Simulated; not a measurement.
Reading a saddle point

A first-order saddle point of C2H7AlO2, closed shell, PBE0-D4/def2-TZVP, with one imaginary mode of 1203i cm⁻¹:

```tsv
atom	x (Å)	y (Å)	z (Å)
Al1	-0.3366	1.4327	0.4349
C2	0.5308	-0.1809	-0.6886
C3	-0.1460	-1.4852	-0.2793
O4	-1.0966	1.9819	-0.8965
H5	-0.2869	0.7658	-1.1078
O6	0.1292	1.3225	2.0445
H7	0.9511	-0.2414	-1.6961
H8	1.4174	0.0270	-0.0648
H9	0.5196	-2.3436	-0.3981
H10	-0.4648	-1.4723	0.7675
H11	-1.0349	-1.6630	-0.8880
H12	-0.1823	1.8564	2.7724
```

Basis: def2-TZVPP and def2-QZVPP; cores frozen in the correlated methods. Extrapolation: Hartree–Fock as exp(−7.88 √X), correlation as X^−2.97.

(1) Which contacts change along the imaginary mode, and what lies on either side? (A judgement: the text doesn't fix the answer.)

(2) Which side is lower, and how far does the saddle lie above each? (To be estimated.)

T1 diagnostic: at most 0.020.

## Answers

(1) The calculation gives: The step is C₂H₇AlO₂ ([CH3][CH2][Al]([OH])[OH]) → AlHO₂ ([O][Al][OH]) + C₂H₆ (CC), with the molecules in contact on both sides. Shortening one way: C2–H5; lengthening the same way: Al1–C2, O4–H5.
| pair | one side (Å) | saddle (Å) | other side (Å) |
| --- | --- | --- | --- |
| C2–H5 | 3.41 | 1.32 | 1.11 |
| Al1–C2 | 1.95 | 2.15 | 2.56 |
| O4–H5 | 0.96 | 1.48 | 2.99 |

(2) By the calculation: The side with Al1–C2, O4–H5 short is lower by 53.61 kcal/mol; the saddle lies 68.45 kcal/mol above it and 14.84 kcal/mol above the other (CCSD(T) at an estimated basis limit (MP2 extrapolated from triple and quadruple zeta, plus CCSD(T) − MP2 in triple zeta); electronic energies).

Labels in which every atom is bracketed show which atoms are joined, not bond orders.

For scale, one of the runs: CCSD(T)/def2-TZVPP, 264 basis functions, launched by `dft run in.yaml --threads 8 --pin off --events-out ev --progress --plain --max-ram 19148MiB`. The run took 120 s on 8 CPU threads of an Arm Neoverse V1 (shared host), with 6.6 GiB of host memory at its peak.
